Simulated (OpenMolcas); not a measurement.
## Yb4+: effect of the basis set

```yaml
Program: OpenMolcas 26.06
Method: CASSCF
Active_space: 12 electrons in 7 orbitals (4f)
State_averaging: 2S+1 = 3 even, 21 roots; 2S+1 = 1 even, 28 roots (27 in the spin-orbit step)
Spin-orbit_coupling: RASSI with atomic mean-field integrals over the reference wave functions, term energies averaged over their components
```

A. ANO-R1 [7s5p3d2f], X2C, finite nucleus; cost about 10 core-seconds
B. ANO-RCC-VDZP [7s6p4d2f1g], DKH2, point nucleus; cost roughly 8 core-seconds
C. ANO-R2 [8s6p4d3f1g], X2C, finite nucleus; cost of the order of 10 core-seconds
D. ANO-RCC-VTZP [8s7p5d3f2g1h], DKH2, point nucleus; cost roughly 12 core-seconds
E. ANO-RCC-VQZP [9s8p6d4f3g2h], DKH2, point nucleus; cost of the order of 16 core-seconds
F. ANO-R3 [9s8p5d5f3g2h], X2C, finite nucleus; cost of the order of 40 core-seconds

Energies in cm-1 above 4f12 3H6, the measured ground level; measured values from the list in Tchang-Brillet, Wyart, Meftah and Ait Mammar, Atoms 6, 52 (2018).

| Level | A | B | C | D | E | F | Measured |
| --- | --- | --- | --- | --- | --- | --- | --- |
| 4f12 3H6 | 0.0 | 0.0 | 0.0 | 0.0 | 0.0 | 0.0 | 0.0 |
| 4f12 3F4 [55 %] | 7267 | 7210 | 7300 | 7311 | 7292 | 7291 |  |
| 4f12 3H5 | 10060 | 10085 | 9664 | 9630 | 9715 | 9692 | 9580 |
| 4f12 3H4 [56 %] | 15626 | 15628 | 15168 | 15132 | 15226 | 15198 | 14405 |
| 4f12 3F3 | 18659 | 18628 | 18268 | 18241 | 18317 | 18291 | 16372 |
| 4f12 3F2 | 19859 | 19792 | 19577 | 19563 | 19610 | 19589 | 16877 |
| 4f12 1G4 [55 %] | 25723 | 25721 | 24989 | 24937 | 25082 | 25036 |  |
| 4f12 1D2 [53 %] | 37920 | 37740 | 37624 | 37625 | 37652 | 37625 |  |
| 4f12 1I6 | 45553 | 45326 | 45225 | 45231 | 45254 | 45222 | 39038 |
| 4f12 3P1 | 50192 | 49952 | 49818 | 49817 | 49856 | 49820 | 41081 |
| 4f12 3P2 [68 %] | 51465 | 51258 | 50908 | 50891 | 50970 | 50925 | 43120 |
| 4f12 3P0 | 51810 | 51574 | 51374 | 51368 | 51420 | 51381 | 39792 |

Deviations, from unrounded energies. A percentage is the sum of absolute deviations over the sum of measured energies, with the sign that they share, or ± where signs differ.

```csv
Against measurement,Levels,A,B,C,D,E,F
mean absolute deviation (cm-1),8,5400,5200,5000,5000,5000,5000
fine structure of the ground term (%),2,+7.1,+7.2,+3.5,+3.2,+4.0,+3.8
other terms of the ground configuration (%),6,+21.0,+20.5,+19.8,+19.8,+19.9,+19.8
```

C, D, E, F lie about equally close to measurement and A furthest from it. The largest miss of D in the table is 4f12 3P0, by +12000 cm-1. The ranking rests on the paired levels alone, and a cruder setting can come out closer through cancelling errors.

Among A to F the level of the table that moves most is 4f12 1G4 [55 %], by 790 cm-1 (lowest in D, highest in A).

A closer look at single computed levels and their measured partners. Energies are in cm-1, with the miss, computed minus measured, in parentheses; the term weight is the lowest over the columns.

| Level | Measured | A | B | C | D | E | F | Term weight % | Paired by | Pair |
| --- | --- | --- | --- | --- | --- | --- | --- | --- | --- | --- |
| 4f12 3P1 | 41081 | 50192 (+9111) | 49952 (+8871) | 49818 (+8737) | 49817 (+8736) | 49856 (+8775) | 49820 (+8739) | 100 | name (listed term from a fit) | firm |
| 4f12 3P0 | 39792 | 51810 (+12018) | 51574 (+11782) | 51374 (+11582) | 51368 (+11576) | 51420 (+11628) | 51381 (+11589) | 100 | name (listed term from a fit) | firm |

"Name" means that the configuration has one term of that name, and list and calculation one level of it with that J. These measured values were read from a digital text, not a scan. As paired, the computed order differs from the listed one for the levels of 4f12 3P. The spin-orbit step lacks a higher 1S term of 4f12, which would mix with 4f12 3P0 and lower it. The pairing is firm, so the calculation misses by these amounts.

Some high roots are left out of the spin-orbit mixing, which shifts the levels that they would mix with. Without dynamic correlation the higher terms of the ground configuration tend to stand too high (concerns A, B). The basis is small and was not contracted for so high a charge (concerns A, B). Computed and measured levels are paired by configuration, term and J, however far they differ. A level stays unpaired where the measured list used here lacks it, where its name finds no single partner or where under 55 % of it is one term. A level without a partner can miss by more than the paired ones, and the real levels can be mixed otherwise than the computed ones. Levels of configurations outside the active space are missing.

The term weight is that of the spin-free term in the level, not the purity of its configuration. A share in square brackets marks a mixed level and gives the weight of the term that names it, the lowest over the columns.
